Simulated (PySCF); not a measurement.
From one molecule to another.

First species: C₄H₉ClSi.
SMILES with atom numbers: `[Cl:1][SiH:2]1[CH2:3][CH2:4][CH2:5][CH2:6]1` (hydrogens: H7 on Si2; H8, H9 on C3; H10, H11 on C4; H12, H13 on C5; H14, H15 on C6)

Cartesian coordinates in Å at the PBE0-D3(BJ)/def2-SVP level; atoms count from 1:
```
atom  x, y, z in Å
Cl1    2.0542    5.0557    1.3274
Si2    1.7248    3.2973    0.2624
C3     2.5278    1.8244    1.1307
C4     1.3592    0.8388    1.3128
C5     0.0666    1.6306    1.5429
C6    -0.0524    2.6993    0.4452
H7     2.1709    3.5621   -1.1352
H8     3.3800    1.3896    0.5875
H9     2.9082    2.1685    2.1070
H10    1.2453    0.2302    0.3984
H11    1.5474    0.1304    2.1355
H12    0.1176    2.1256    2.5290
H13   -0.8121    0.9662    1.5712
H14   -0.7775    3.4924    0.6786
H15   -0.3646    2.2395   -0.5095
```

Second species: C4H9ClSi.
SMILES: `Cl[C@H]1C[C@@H](C1)[SiH3]`

Levels: CAM-B3LYP/def2-SVPD for HOMO energy, LUMO energy, HOMO–LUMO gap and static isotropic polarisability; TDDFT CAM-B3LYP/def2-SVPD for lowest singlet excitation. Geometries: PBE0-D3(BJ)/def2-SVP. Each structure is a single optimised conformer of the isolated species, non-relativistic unless stated; the electronic structure was computed with PySCF and density fitting.

Values for the first species:

```
HOMO energy                     : -9.40 eV
LUMO energy                     : 1.12 eV
HOMO–LUMO gap                   : 10.52 eV
Lowest singlet excitation       : 7.29 eV
Static isotropic polarisability : 83.7 au
```

(1) Estimate the same properties for the second species, and the change in each.

## Answers

(1) 
```
                       property     first    second  second less first
                    HOMO energy  -9.40 eV  -9.60 eV           -0.20 eV
                    LUMO energy   1.12 eV   0.99 eV           -0.13 eV
                  HOMO–LUMO gap  10.52 eV  10.59 eV           +0.07 eV
      lowest singlet excitation   7.29 eV   7.33 eV           +0.04 eV
static isotropic polarisability   83.7 au   87.6 au            +3.9 au
```

On the first: The polarisability is 12.40 Å³ as a volume (1 au = 0.148185 Å³), or 1.31 au for each of the 64 electrons. No computed singlet falls in the visible range (750 to 380 nm, 1.65 to 3.26 eV); S1 lies 4.03 eV above its blue end.

On the second: The principal polarisabilities are 75.4, 79.4 and 107.9 au; their mean is the isotropic value. No computed singlet falls in the visible range (750 to 380 nm, 1.65 to 3.26 eV); S1 lies 4.07 eV above its blue end.

Run times: of two timed runs behind this (TDDFT CAM-B3LYP/def2-SVPD; inputs of 15 atoms), the shorter took 96 s of wall time and the longer 99 s, on one thread (processor not recorded).
